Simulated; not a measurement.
All-electron calculation, scalar-relativistic Kohn-Sham, exchange-only LDA, spin-polarised, spherical densities, finite nucleus; open shells are filled with parallel spins first (spin-orbit coupling, left out, can overturn this in heavy ions); Fermi nuclear charge, rms radius of each element as measured or else 0.836 A^(1/3) + 0.57 fm. Program: a radial shooting solver on a logarithmic mesh with Libxc functionals. Response by self-consistent Sternheimer equations with the Hartree and adiabatic exchange-only LDA kernel, the relativistic mass of each level held fixed and spin-orbit coupling left out. For heavy and open-shell atoms this level of theory can miss by tens of per cent. Estimate the static dipole polarisabilities of Bk ([Rn] 5f9 7s2) and La ([Xe] 5d1 6s2) and the C6 coefficients of the three pairs.

Answer. alpha = 140.1 and 206.3 bohr^3; C6 = 2096 (Bk-Bk), 2791 (Bk-La), 3755 (La-La) hartree bohr^6.

Cost: of two timed runs behind this, the shorter took 1.9 s of wall time and the longer 2.9 s, on one thread (processor not recorded).
